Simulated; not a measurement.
All-electron atom: the arsenic ion As4+ in [Ar] 3d10 4s1. All-electron calculation, Dirac Kohn-Sham, PBE, spin-unpolarised, spherical densities, point nucleus. Program: a radial shooting solver on a logarithmic mesh with Libxc functionals.

Normalised radial functions P(r) = r R(r) (large component), r in bohr:

| r | 2p3/2 | 3s1/2 |
|---|---|---|
| 0.003309 | 0.0110 | 0.1480 |
| 0.003761 | 0.0141 | 0.1650 |
| 0.004309 | 0.0182 | 0.1847 |
| 0.004897 | 0.0233 | 0.2048 |
| 0.005566 | 0.0297 | 0.2265 |
| 0.006326 | 0.0378 | 0.2496 |
| 0.00719 | 0.0481 | 0.2740 |
| 0.008237 | 0.0619 | 0.3011 |
| 0.009362 | 0.0784 | 0.3271 |
| 0.01064 | 0.0990 | 0.3533 |
| 0.01209 | 0.1247 | 0.3787 |
| 0.01385 | 0.1588 | 0.4038 |
| 0.01575 | 0.1985 | 0.4245 |
| 0.0179 | 0.2472 | 0.4406 |
| 0.02034 | 0.3065 | 0.4505 |
| 0.02312 | 0.3780 | 0.4519 |
| 0.02649 | 0.4692 | 0.4417 |
| 0.0301 | 0.5711 | 0.4183 |
| 0.03421 | 0.6900 | 0.3790 |
| 0.03889 | 0.8265 | 0.3216 |
| 0.0442 | 0.9806 | 0.2443 |
| 0.05063 | 1.1621 | 0.1396 |
| 0.05755 | 1.3464 | 0.0206 |
| 0.06541 | 1.5387 | -0.1153 |
| 0.07434 | 1.7317 | -0.2628 |
| 0.08449 | 1.9157 | -0.4135 |
| 0.0968 | 2.0878 | -0.5643 |
| 0.11 | 2.2137 | -0.6821 |
| 0.125 | 2.2903 | -0.7600 |
| 0.1421 | 2.3054 | -0.7814 |
| 0.1615 | 2.2506 | -0.7318 |
| 0.1851 | 2.1127 | -0.5913 |
| 0.2103 | 1.9132 | -0.3754 |
| 0.239 | 1.6595 | -0.0887 |
| 0.2717 | 1.3721 | 0.2470 |
| 0.3088 | 1.0755 | 0.5997 |
| 0.3538 | 0.7779 | 0.9503 |
| 0.4021 | 0.5355 | 1.2165 |
| 0.457 | 0.3421 | 1.3886 |
| 0.5194 | 0.2011 | 1.4495 |
| 0.5903 | 0.1078 | 1.3998 |
| 0.6763 | 0.0496 | 1.2460 |
| 0.7686 | 0.0212 | 1.0385 |
| 0.8736 | 0.0080 | 0.8058 |
| 0.9929 | 0.0026 | 0.5805 |
| 1.138 | 0.0007 | 0.3757 |
| 1.293 | 0.0001 | 0.2282 |
| 1.469 | 0.0000 | 0.1261 |
| 1.67 | 0.0000 | 0.0627 |
| 1.898 | 0.0000 | 0.0277 |
| 2.175 | 0.0000 | 0.0100 |
| 2.472 | 0.0000 | 0.0033 |
| 2.809 | 0.0000 | 0.0009 |
| 3.193 | 0.0000 | 0.0002 |
| 3.629 | 0.0000 | 0.0000 |
| 4.157 | 0.0000 | 0.0000 |
| 4.725 | 0.0000 | 0.0000 |
| 5.37 | 0.0000 | 0.0000 |

2p3/2: eigenvalue -1341.9 eV, 0 radial nodes, <r> = 0.178 bohr, 90 % of the charge inside 0.291 bohr. 3s1/2: eigenvalue -240.51 eV, 2 radial nodes at r = 0.0587, 0.248 bohr, <r> = 0.598 bohr, 90 % of the charge inside 0.892 bohr.

Run time: the calculation behind this took 0.13 s on one thread (processor not recorded).
